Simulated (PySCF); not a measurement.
Results of a calculation; reference values are marked as such.
**C2H10GeNOSi**

C2H10GeNOSi is a small molecule (built as: Ge site whose three back bonds go to NHSiH3, CH3, CH3; end group O), neutral, doublet. The structure, one conformer, was relaxed in the gas phase by PBE0-D3(BJ)/def2-SVP. No frequency run checks that it is a minimum.

SMILES: [CH3][Ge]([CH3])([O])[NH][SiH3]

```xyz
16

Ge   -0.488    0.071   -0.299
N     0.945   -0.119    0.826
Si    2.603   -0.221    0.303
C    -1.424    1.754   -0.041
C    -1.643   -1.493   -0.308
O     0.277    0.153   -1.929
H     0.769   -0.242    1.817
H     3.053    1.003   -0.426
H     2.874   -1.399   -0.580
H     3.427   -0.368    1.543
H    -0.721    2.593   -0.139
H    -2.222    1.860   -0.790
H    -1.871    1.786    0.964
H    -1.066   -2.379   -0.606
H    -2.474   -1.347   -1.012
H    -2.053   -1.664    0.699
```
Atoms count from 1 in this order.

EPR values by unrestricted B3LYP, IGLO-III on C N O Si, def2-TZVP-core on Ge, pcH-1 on H (-core: s and p functions uncontracted, three tight s functions added).

Q: Predict g and the largest hyperfine couplings. Where does the spin sit?

A: g = 2.0025, 2.0163, 2.0470. The spin sits on O6 (97 %, bonded to 1 Ge) by Mulliken populations.
```tsv
atom	isotope	isotropic (MHz)	dipolar, principal values (MHz)
O6	17O	-43.9	-261.7, 130.2, 131.6
C5	13C	24.1	-4.4, -4.2, 8.6
C4	13C	23.6	-4.4, -4.1, 8.5
Ge1	73Ge	20.3	-0.7, -0.4, 1.1
H16	1H	7.2	-2.7, -1.2, 3.9
H13	1H	7.0	-2.7, -1.1, 3.9
```

Hyperfine couplings lack scalar relativity, which matters from Cu on.

Run time: the run behind this (16 atoms in its input) took 4.2 min of wall time on one thread of Arm Neoverse V2, with a peak memory of 1.7 GiB. The host was shared, so the time is rough.
